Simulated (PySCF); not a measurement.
# Spinor energies of Rn⁸⁵⁺ (radon, charge +85)

Start: 1s1; 1s1/2 filled at m_j = +1/2. Calculated with PySCF 2.14 in an uncontracted even-tempered set (14 s from 340 bohr⁻², ratio 2.4; 12 p from 440 bohr⁻², ratio 2.4; 3 d from 1300 bohr⁻², ratio 2.6; 3 f from 2000 bohr⁻², ratio 2.6): generalised Hartree-Fock with the X2C-1e Hamiltonian and a Gaussian nucleus; one run each with spin-orbit coupling (SO) switched off, then screened by Boettger's factors, then bare.

| spinor shell | electrons | ε, spin-free (eV) | ε, screened SO (eV) | ε, bare SO (eV) | weight of nominal j (screened SO) | rms radius, screened SO (bohr) |
| --- | --- | --- | --- | --- | --- | --- |
| 1s1/2 | 1 | -113053.4 | -113053.4 | -113053.4 | 1.000 | 0.0167 |

| quantity | spin-free | screened SO | bare SO |
| --- | --- | --- | --- |
| E (hartree) | -4154.63702 | -4154.63702 | -4154.63702 |
| M_J | 1/2 | 1/2 | 1/2 |
| ⟨J²⟩ | 0.750 | 0.750 | 0.750 |
| ⟨L²⟩ | 0.000 | 0.000 | 0.000 |
| ⟨S²⟩ | 0.750 | 0.750 | 0.750 |

Breit and QED terms are absent; they matter most for the inner s and p1/2 levels.

Densities and radii are taken from the X2C orbitals without a picture-change correction, which distorts them close to the nucleus.

Without spin-orbit coupling the j labels of p, d and f shells carry no meaning; the spin-free column gives the mean over the occupied spinors of each nl shell.
